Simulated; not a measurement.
Geometry optimisation, DFT PBE, scalar-relativistic, plane waves, PAW.

Input:

```yaml
crystal:
  lattice:
    - [4.58, 0.0, 0.0]
    - [2.29, 3.966396, 0.0]
    - [0.0, 0.0, 15.58843]
  atoms:
    - { symbol: Be, position: [0.0, 0.0, 0.0641501] }
    - { symbol: Be, position: [0.5, 0.0, 0.0641501] }
    - { symbol: Be, position: [0.0, 0.5, 0.0641501] }
    - { symbol: Be, position: [0.5, 0.5, 0.0641501] }
    - { symbol: Be, position: [-0.1666667, 0.3333333, 0.1792493] }
    - { symbol: Be, position: [0.3333333, 0.3333333, 0.1792493] }
    - { symbol: Be, position: [-0.1666667, 0.8333333, 0.1792493] }
    - { symbol: Be, position: [0.3333333, 0.8333333, 0.1792493] }
    - { symbol: Be, position: [0.0, 0.0, 0.2943484] }
    - { symbol: Be, position: [0.5, 0.0, 0.2943484] }
    - { symbol: Be, position: [0.0, 0.5, 0.2943484] }
    - { symbol: Be, position: [0.5, 0.5, 0.2943484] }
    - { symbol: Pd, position: [0.2591644, 0.2643833, 0.4303467] }
basis:
  ecutwfc: 420.0
kpoints:
  mp_grid: { grid: [4, 4, 1] }
hamiltonian:
  xc: pbe
scf:
  occupations: { method: fermi_dirac, width: 0.15 }
  lower_state_search: "off"
relax:
  f_tol: 0.03
  max_steps: 60
  adjacent_minimum: "off"
  constraints: [{ sites: [0, 1, 2, 3] }]
```

Launched with:

```bash
$ dft run input.yaml --threads 1 --pin off --max-ram 3072MiB --backend cpu --events-out ev --progress --plain --runs-dir out
```

Where does it end, and by what steps?

The run converged. The force dipped under the threshold on the way, but the program's further checks kept it going. Limits of this set-up: coarse k mesh, thin slab, slab without dipole correction. After 9 steps the energy has fallen by 0.629 eV; Pd13 moved furthest, 0.68 Å.

```tsv
step	energy less start (eV)	largest force component (eV/Å)	accepted
0	0.0000	2.156	yes
1	-0.4107	1.289	yes
2	-0.5948	0.248	yes
3	-0.6123	0.046	yes
4	-0.6136	0.037	yes
5	-0.6215	0.039	yes
6	-0.6277	0.016	yes
7	-0.6277	0.016	yes
8	-0.6273	0.063	no
9	-0.6287	0.017	yes
```

```xyz
13
Lattice="4.5800 0.0000 0.0000 2.2900 3.9664 0.0000 0.0000 0.0000 15.5884" Properties=species:S:1:pos:R:3
Be 0.000 0.000 1.000
Be 2.290 0.000 1.000
Be 1.145 1.983 1.000
Be 3.435 1.983 1.000
Be 0.000 1.309 2.829
Be 2.290 1.322 2.753
Be 1.158 3.313 2.828
Be 3.423 3.312 2.829
Be 0.004 0.003 4.766
Be 2.294 -0.023 4.584
Be 1.127 1.999 4.584
Be 3.456 1.995 4.588
Pd 2.280 1.316 6.310
```

The run took 64 s on 1 thread of Arm Neoverse V1 (shared host), peak memory 0.43 GiB.
